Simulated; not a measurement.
Results of a calculation; reference values are marked as such.
Ts, 117 electrons, occupied as [Rn] 5f13.5 6d9.5 7s2 7p6 (fractional occupations, a model configuration).

Code: a radial shooting solver on a logarithmic mesh with Libxc functionals. Model: non-relativistic Kohn-Sham, SCAN, spin-polarised, spherical densities, point nucleus; open shells are filled with parallel spins first (spin-orbit coupling, left out, can overturn this in heavy ions); meta-GGA in the generalised Kohn-Sham scheme; relativity is left out, which matters for an element this heavy.

Energy parts (eV):
total: -1235503.32
kinetic: 1235313.42
electron-nucleus: -2922743.20
Hartree: 469447.95
exchange-correlation: -17521.48

Orbitals (lengths in bohr, moments of r in powers of bohr; <r^-3> diverges for s and p1/2):
| orbital | occ. | eigenvalue (eV) | <r^-3> | <r^2> |
|---|---|---|---|---|
| 1s up | 1 | -165627.0 | - | 0.0002224 |
| 1s down | 1 | -165627.0 | - | 0.0002224 |
| 2s up | 1 | -30224.79 | - | 0.003353 |
| 2s down | 1 | -30224.74 | - | 0.003353 |
| 2p up | 3 | -29464.23 | 59540 | 0.002448 |
| 2p down | 3 | -29464.19 | 59540 | 0.002448 |
| 3s up | 1 | -8309.512 | - | 0.01949 |
| 3s down | 1 | -8309.435 | - | 0.01949 |
| 3p up | 3 | -7914.816 | 14160 | 0.01760 |
| 3p down | 3 | -7914.718 | 14160 | 0.01760 |
| 3d up | 5 | -7177.563 | 2638 | 0.01306 |
| 3d down | 5 | -7177.421 | 2638 | 0.01306 |
| 4s up | 1 | -2441.549 | - | 0.08064 |
| 4s down | 1 | -2441.444 | - | 0.08064 |
| 4p up | 3 | -2243.440 | 4100 | 0.07924 |
| 4p down | 3 | -2243.318 | 4101 | 0.07923 |
| 4d up | 5 | -1871.821 | 722.6 | 0.07471 |
| 4d down | 5 | -1871.669 | 722.6 | 0.07470 |
| 4f up | 7 | -1350.626 | 208.3 | 0.06256 |
| 4f down | 7 | -1350.420 | 208.4 | 0.06255 |
| 5s up | 1 | -652.7783 | - | 0.2972 |
| 5s down | 1 | -652.0055 | - | 0.2972 |
| 5p up | 3 | -563.0920 | 1196 | 0.3100 |
| 5p down | 3 | -562.3298 | 1196 | 0.3100 |
| 5d up | 5 | -399.4480 | 193.0 | 0.3399 |
| 5d down | 5 | -398.7085 | 192.9 | 0.3400 |
| 5f up | 7 | -186.7891 | 45.27 | 0.4133 |
| 5f down | 6.5 | -186.0859 | 45.25 | 0.4134 |
| 6s up | 1 | -132.5977 | - | 1.184 |
| 6s down | 1 | -131.9044 | - | 1.184 |
| 6p up | 3 | -99.8852 | 272.5 | 1.339 |
| 6p down | 3 | -99.2053 | 272.7 | 1.340 |
| 6d up | 5 | -45.2959 | 34.78 | 1.859 |
| 6d down | 4.5 | -44.7118 | 34.66 | 1.868 |
| 7s up | 1 | -15.3220 | - | 6.427 |
| 7s down | 1 | -15.2593 | - | 6.454 |
| 7p up | 3 | -7.5534 | 34.24 | 8.927 |
| 7p down | 3 | -7.5108 | 34.10 | 8.972 |

The highest occupied level is 7p down at -7.511 eV. Summed over all electrons, <r^2> = 108.7 bohr^2, which gives a Langevin (diamagnetic) susceptibility term of -86.1 x 10^-6 cm^3/mol. Virial ratio -V/T = 2.00015. The density falls to 0.001 e/bohr^3 at r = 4.92 bohr. The spin density at the nucleus is -0.2999 e/bohr^3 (1s -0.0343, 2s -0.1258, 3s -0.1267, 4s -0.2392, 5s 0.4093, 6s -0.4847, 7s 0.3014). The electron density at the nucleus is 1.165e+06 e/bohr^3. Spin moment in Bohr magnetons: 1.

Cost: the run behind this took 0.49 s of wall time on one thread of Arm Neoverse N1. The host was shared with other jobs.
